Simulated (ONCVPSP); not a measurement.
**Configuration tests for Po (Z = 84) (ONCV)**

```json
{
  "Element": "polonium",
  "Generator": "ONCVPSP 4.0.1",
  "Type": "optimised norm-conserving Vanderbilt (ONCV)",
  "Functional": "PBEsol",
  "Relativity": "scalar-relativistic",
  "Frozen core": "[Kr] 4d10 4f14",
  "Valence charge": "24",
  "Reference configuration": "5s2 5p6 5d10 6s2 6p3.5 (charge +0.5)",
  "Partial waves": "5s+6s: rc 1.25 bohr, ncon 4, nbas 9, qcut 9.2 1/bohr, 3 projectors, debl 1.8 Ha; 5p+6p: rc 1.30 bohr, ncon 4, nbas 7, qcut 11.1 1/bohr, 2 projectors; 5d: rc 1.90 bohr, ncon 4, nbas 9, qcut 7.3 1/bohr, 1 projector",
  "Local potential": "polynomial inside 0.80 bohr (lpopt 5, dvloc0 3 Ha)",
  "Core correction": "none"
}
```

Energies are relative to the spin-unpolarised reference configuration 5s2 5p6 5d10 6s2 6p3.5; without spin polarisation the order of configurations can differ from experiment.

| valence configuration | charge | ΔE all-electron (eV) | error AE − PS (meV) |
| --- | --- | --- | --- |
| 5s2 5p6 5d10 6s2 6p3 | +1 | 5.545 | -2.3 |
| 5s1 5p6 5d10 6s2 6p4 | +1 | 176.583 | -400 |

Problem. What are ΔE and the potential's error for 5s2 5p6 5d10 6s2 6p2?

Solution. ΔE = 22.596 eV all-electron; the error (AE − PS) is -10 meV.

Problem. What are ΔE and the potential's error for 5s2 5p6 5d10 6s2 6p4?

Solution. ΔE = -3.702 eV all-electron; the error (AE − PS) is +1.5 meV.

Run time: the ONCVPSP run behind this took 3.4 s on one thread (processor not recorded).
